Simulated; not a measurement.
Task: All-electron atom: Np0.75+ in [Rn] 5f(up 2, down 2) 7s2 6d(up 0.25, down 0) (fractional occupations, a model configuration). All-electron calculation, scalar-relativistic Kohn-Sham, PBE, spin-polarised, spherical densities, point nucleus. Program: a radial shooting solver on a logarithmic mesh with Libxc functionals. Some entries of the table are withheld. Estimate them.

orbital,occ.,eigenvalue (eV),r(max) (bohr)
1s down,1,-119235.7,0.007952
1s up,1,-119235.7,0.007952
2s up,1,-22391.53,0.04745
2s down,1,-22391.53,0.04745
2p up,3,-18517.27,0.04071
2p down,3,-18517.27,0.04071
3s up,1,-5678.620,0.1344
3s down,1,-5678.619,0.1344
3p up,3,-4606.733,0.1376
3p down,3,-4606.732,0.1376
3d up,5,-3696.292,0.1125
3d down,5,-3696.290,0.1125
4s up,1,-1461.600,0.2992
4s down,1,-1461.597,0.2992
4p up,3,-1111.850,0.3205
4p down,3,-1111.848,0.3205
4d up,5,-766.4333,0.3235
4d down,5,-766.4305,0.3235
4f up,7,-402.2587,0.2805
4f down,7,-402.2559,0.2805
5s up,1,-331.4462,0.6203
5s down,1,-331.4383,0.6203
5p up,3,-222.8134,0.6900
5p down,3,-222.8071,0.6900
5d up,5,-110.1235,0.7787
5d down,5,-110.1185,0.7787
6s up,1,-55.4863,1.317
6s down,1,-55.4407,1.316
6p up,3,-29.4568,1.576
6p down,3,-29.3653,1.574
5f up,2,-9.7300,1.018
5f down,2,-9.6867,1.018
7s up,1,(1),(2)
7s down,1,(3),(4)
6d up,0.25,-7.0578,(5)
6d down,0,-6.9242,(6)

Result: 
(1) 7s up eigenvalue (eV): -8.5878
(2) 7s up r(max) (bohr): 3.275
(3) 7s down eigenvalue (eV): -8.4718
(4) 7s down r(max) (bohr): 3.280
(5) 6d up r(max) (bohr): 2.287
(6) 6d down r(max) (bohr): 2.285

The run behind this took 0.56 s (wall time) on one thread of Arm Neoverse N1. The host was shared with other jobs.
